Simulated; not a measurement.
C8H22N2O2Ti⁻, that is Ti(OEt)2(NMe2)2 with one electron more. Total charge -1; doublet. Geometry r2SCAN-D4/def2-SVP, that of the neutral singlet; atoms count from 1.

```
atom    x (Å)    y (Å)    z (Å)
 Ti1   0.2199   0.0685   0.1718
  O2  -0.9118   1.0892  -0.7907
  C3  -2.2270   1.3482  -1.1895
  C4  -3.0898   0.0953  -1.1821
  H5  -2.6690   2.1172  -0.5235
  H6  -2.2077   1.7898  -2.2065
  H7  -4.1175   0.3250  -1.5069
  H8  -2.6725  -0.6657  -1.8628
  H9  -3.1267  -0.3425  -0.1716
 O10   1.0986   0.9863   1.4617
 C11   1.5434   2.2373   1.8991
 C12   1.8404   3.1699   0.7355
 H13   0.7804   2.6929   2.5630
 H14   2.4531   2.0980   2.5167
 H15   2.1821   4.1554   1.0914
 H16   2.6257   2.7412   0.0919
 H17   0.9365   3.3127   0.1213
 N18   1.4206  -0.7385  -1.0517
 C19   1.2625  -0.8326  -2.4815
 C20   2.6615  -1.2877  -0.5580
 H21   2.0945  -0.3329  -3.0215
 H22   0.3221  -0.3545  -2.7954
 H23   1.2444  -1.8883  -2.8266
 H24   2.7393  -1.1500   0.5330
 H25   2.7431  -2.3751  -0.7675
 H26   3.5445  -0.7987  -1.0213
 N27  -0.7305  -1.3554   1.0022
 C28  -1.3853  -1.1018   2.2643
 C29  -0.9269  -2.6956   0.5114
 H30  -2.4880  -1.2256   2.1971
 H31  -1.1817  -0.0744   2.6100
 H32  -1.0301  -1.7919   3.0591
 H33  -0.3799  -2.8430  -0.4323
 H34  -0.5678  -3.4568   1.2370
 H35  -2.0003  -2.9160   0.3231
```

The highest occupied level of the charge -1 doublet lies above zero (up to 2.19 eV). By energy differences it is unbound by 0.68 eV (vertical, against the charge 0 singlet, at PBE0-D4/def2-SVP) and held by the finite basis.

**Question.** Estimate the Mulliken populations of the heavy atoms from the PBE0/def2-SVP orbitals of the program.

**Answer.** 
| atom | charge (e) | spin (α − β) | d electrons |
| --- | --- | --- | --- |
| Ti1 | 0.91 | 0.98 | 2.31 |
| O2 | -0.59 | 0.01 | – |
| C3 | 0.21 | -0.01 | – |
| C4 | -0.12 | 0.00 | – |
| O10 | -0.59 | 0.00 | – |
| C11 | 0.22 | 0.00 | – |
| C12 | -0.13 | 0.00 | – |
| N18 | -0.62 | -0.01 | – |
| C19 | 0.12 | 0.00 | – |
| C20 | 0.12 | 0.00 | – |
| N27 | -0.62 | -0.02 | – |
| C28 | 0.12 | 0.00 | – |
| C29 | 0.12 | 0.00 | – |
Mulliken values depend strongly on the basis.

**Question.** Where does the spin sit?

**Answer.** Summed by element: Ti 0.98, O 0.01, C 0.02, H 0.02, N -0.03, of 1 unpaired in all. Largest on single atoms: Ti1 0.98, N27 -0.02, O2 0.01.

**Question.** And the Mayer bond orders between heavy atoms (over 0.3)?

**Answer.** Ti1–O2 0.84 (1.80 Å); Ti1–O10 0.84 (1.81 Å); Ti1–N18 0.86 (1.89 Å); Ti1–N27 0.86 (1.90 Å); O2–C3 1.07 (1.40 Å); C3–C4 1.08 (1.52 Å); O10–C11 1.07 (1.40 Å); C11–C12 1.07 (1.52 Å); N18–C19 1.05 (1.44 Å); N18–C20 1.03 (1.44 Å); N27–C28 1.03 (1.44 Å); N27–C29 1.04 (1.44 Å).
